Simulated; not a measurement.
C2H8OSi2 can be A, `COC1[SiH2][SiH2]1`, or B, `OC[SiH]1C[SiH2]1`.

Program: an electronic-structure code. Geometries: PBE0-D4/def2-TZVP. ΔE: electronic, gas phase. CBS: MP2 limit from def2 TZ/QZ plus the TZ coupled-cluster correction, frozen cores. Functionals use def2-TZVPP. B3LYP here is the variant with VWN-RPA as its local correlation; programs differ in this. One conformer a species, not always the lowest. Close contacts that the SMILES don't draw, and that count in the energies: H···Si 1.64 Å in `OC[SiH]1C[SiH2]1`.

**Question.** Which is lower in electronic energy at CCSD(T)/CBS, and by how much? (An estimate is asked.)

**Answer.** The calculation gave: B, by 14.7 kcal/mol.

**Question.** Give E(B) − E(A) in kcal/mol with CCSD/def2-TZVPP, B3LYP-D4, CCSD(T)/def2-TZVPP, B2PLYP, B3LYP, MP2/def2-TZVPP, PBE-D4. (Best estimate.)

**Answer.** The program gave: CCSD/def2-TZVPP -14.1, B3LYP-D4 -13.8, CCSD(T)/def2-TZVPP -14.6, B2PLYP -13.4, B3LYP -12.7, MP2/def2-TZVPP -15.1, PBE-D4 -15.5. None reverses the order clearly.

Largest T1 diagnostic: 0.014.

In def2-TZVPP, CCSD(T) changes the Hartree–Fock value by −6.6 kcal/mol (the triples alone add −0.6 kcal/mol) and MP2 changes it by −7.0 kcal/mol. The D4 term adds −1.2 kcal/mol with B3LYP and −0.6 kcal/mol with PBE0; it sums over pairs of atoms, weighted by their polarisabilities, and B3LYP, whose exchange is more repulsive, gets the larger term.

Wall-clock times of runs on species here (13 atoms): PBE-D4/def2-TZVPP single point (2 runs), 3 to 3.4 s each; B3LYP-D4/def2-TZVPP single point (2 runs), 6 to 7 s each; PBE0-D4/def2-TZVP relaxation (2 runs), 33 to 39 s each; CCSD(T)/def2-TZVPP single point (2 runs), 3.6 to 3.9 min each. They ran on 4 threads of Arm Neoverse V1 or Intel Xeon 6975P-C. The hosts were shared with other jobs. The program was a development build.
